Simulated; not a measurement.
Values are calculated unless marked as measured or tabulated.
Be I, 4 electrons, occupied as [He] 2s2. Code: a radial shooting solver on a logarithmic mesh with Libxc functionals. Model: non-relativistic Kohn-Sham, PBEsol, spin-polarised, spherical densities, point nucleus.

Local quantities along the radius. ELF = 1/(1 + alpha^2) is the electron localisation function; alpha = (tau - tau_W)/tau_unif compares the Pauli kinetic energy density with that of the uniform gas (summed over spins); r v_xc is r times the local exchange-correlation potential of spin up (hartree bohr); 4 pi r^2 rho is in e/bohr.

r (bohr)	ELF	alpha	r v_xc	4 pi r^2 rho
0.01541	1.000	9.877e-07	-0.06205	0.09313
0.01897	1.000	1.548e-06	-0.07299	0.1372
0.02354	1.000	2.489e-06	-0.08674	0.2038
0.02899	1.000	3.970e-06	-0.1027	0.2957
0.03569	1.000	6.409e-06	-0.1216	0.4249
0.04394	1.000	0.00001050	-0.1441	0.6031
0.0541	1.000	0.00001750	-0.1703	0.8432
0.06714	1.000	0.00003045	-0.2019	1.171
0.08266	1.000	0.00005337	-0.2366	1.570
0.1018	1.000	0.00009671	-0.2752	2.047
0.1253	1.000	0.0001825	-0.3172	2.581
0.1543	1.000	0.0003621	-0.3611	3.122
0.19	1.000	0.0007634	-0.4049	3.593
0.2358	1.000	0.001793	-0.4471	3.898
0.2903	1.000	0.004481	-0.4801	3.913
0.3574	1.000	0.01254	-0.5004	3.592
0.44	0.998	0.04032	-0.5020	2.962
0.5417	0.977	0.1526	-0.4793	2.150
0.6724	0.660	0.7185	-0.4341	1.332
0.8278	0.092	3.139	-0.3963	0.7687
1.019	0.021	6.774	-0.3110	0.5175
1.255	0.087	3.248	-0.4198	0.5371
1.545	0.743	0.5882	-0.5068	0.6844
1.918	0.995	0.07439	-0.5877	0.8000
2.361	1.000	0.008850	-0.6354	0.7690
2.907	1.000	0.0008705	-0.6359	0.5944
3.579	1.000	0.00006448	-0.5703	0.3592
4.406	1.000	3.204e-06	-0.4505	0.1645
5.469	1.000	7.807e-08	-0.3619	0.05318
6.733	1.000	1.021e-09	-0.2905	0.01259
8.29	1.000	5.298e-12	-0.1861	0.001943

On this mesh the ELF has minima near r = 1.0 bohr, which separate the shells.

Timing: the run behind this took 0.06 s of wall time on one thread (processor not recorded).
